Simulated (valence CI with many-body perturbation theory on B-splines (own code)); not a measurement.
Which ion has this spectrum?

A relativistic CI+MBPT calculation for an atom or ion with 82 electrons gives these levels (cm⁻¹):

```tsv
J	Parity	E	g
4	odd	0.0	0.67
4	even	8763	0.75
5	odd	11622	0.95
1	odd	27464	0.38
2	even	27768	0.85
2	odd	32349	1.16
4	even	39091	0.83
2	odd	42368	0.55
3	odd	49309	1.05
5	even	51233	0.94
6	odd	53455	1.07
2	even	53938	0.79
5	odd	56465	0.95
4	even	64139	0.97
```

The energies are calculated, and their last digits are not significant.

Which is it?
A. Mt27+
B. Ds28+
C. Cn30+
D. Sg24+

A. Mt27+, ground level (5f5/2^3 6s) J=4.

Time and hardware: the calculation behind this took 7 min of wall time on one thread of Intel Xeon at 2.3 GHz. The host was shared, so the time is rough.
